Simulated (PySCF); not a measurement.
# Finite-field polarisability of Kr(2+) (krypton, charge +2)

[Ar] 3d10 4s2 4p4, high-spin 3P determinant. Calculation: PySCF 2.14, in aug-cc-pVTZ-PP with ECP10MDF; scalar relativity through the core potential. Frozen: 3s2 3p6 3d10. Energy changes in a uniform field (μhartree):

```csv
axis,F (au),HF,MP2,CCSD,CCSD(T)
x,0.0052,-100.658,-100.113,-99.847,-99.857
x,0.0104,-402.660,-400.483,-399.419,-399.461
y,0.0052,-99.983,-100.361,-100.183,-100.289
y,0.0104,-399.994,-401.506,-400.795,-401.219
```

By symmetry the remaining axis equals x.

**Question.** Derive α along x at CCSD(T) from the two fields.

**Answer.** With ΔE = −αF²/2 − γF⁴/24, α = −(16 ΔE(F) − ΔE(2F))/(6F²) = 7.386 bohr³.

**Question.** And the mean polarisability at each level?

**Answer.** The components xx, yy, zz at CCSD(T) are 7.386, 7.417, 7.386, the third axis being equal by symmetry to one of the two computed. Means: HF 7.428, MP2 7.411, CCSD 7.393, CCSD(T) 7.396 bohr³.
